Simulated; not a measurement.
Results of a calculation; reference values are marked as such.
All-electron atom: Bh I in [Rn] 5f13.5 6d5.5 7s2 (fractional occupations, a model configuration).

Code: a radial shooting solver on a logarithmic mesh with Libxc functionals. Model: scalar-relativistic Kohn-Sham, PBE, spin-polarised, spherical densities, finite nucleus; open shells are filled with parallel spins first (spin-orbit coupling, left out, can overturn this in heavy ions); Fermi nuclear charge, rms radius 5.97 fm (estimated from 0.836 A^(1/3) + 0.57 fm).

Energy parts (eV):
part                       energy
total                 -1128709.30
kinetic                1439549.51
electron-nucleus      -2959190.06
Hartree                 407940.00
exchange-correlation    -17008.75

Orbitals (lengths in bohr, moments of r in powers of bohr; <r^-3> diverges for s and p1/2):
orbital,occ.,eigenvalue (eV),<r^-3>
1s up,1,-169867.2,-
1s down,1,-169867.2,-
2s up,1,-33820.16,-
2s down,1,-33820.05,-
2p up,3,-26214.15,93240
2p down,3,-26214.05,93240
3s up,1,-8943.608,-
3s down,1,-8943.467,-
3p up,3,-6898.909,24050
3p down,3,-6898.756,24050
3d up,5,-5532.069,2257
3d down,5,-5531.904,2257
4s up,1,-2484.052,-
4s down,1,-2483.901,-
4p up,3,-1820.881,6833
4p down,3,-1820.751,6833
4d up,5,-1300.069,600.6
4d down,5,-1299.916,600.6
4f up,7,-798.1001,140.4
4f down,7,-797.9130,140.4
5s up,1,-611.4433,-
5s down,1,-610.9445,-
5p up,3,-394.0180,1874
5p down,3,-393.4822,1875
5d up,5,-208.9006,142.5
5d down,5,-208.3431,142.6
5f up,7,-39.0601,21.77
5f down,6.5,-38.2453,21.96
6s up,1,-99.7341,-
6s down,1,-98.5149,-
6p up,3,-45.6895,324.6
6p down,3,-43.6685,333.4
6d up,5,-5.7229,11.27
6d down,0.5,-3.3023,10.70
7s up,1,-8.0878,-
7s down,1,-6.1663,-

The highest occupied level is 6d down at -3.302 eV. Spin moment in Bohr magnetons: 5. Summed over all electrons, <r^2> = 84.11 bohr^2, which gives a Langevin (diamagnetic) susceptibility term of -66.6 x 10^-6 cm^3/mol. The electron density at the nucleus is 2.567e+07 e/bohr^3 (large components only).

The calculation behind this took 0.39 s of wall time on one thread (processor not recorded).
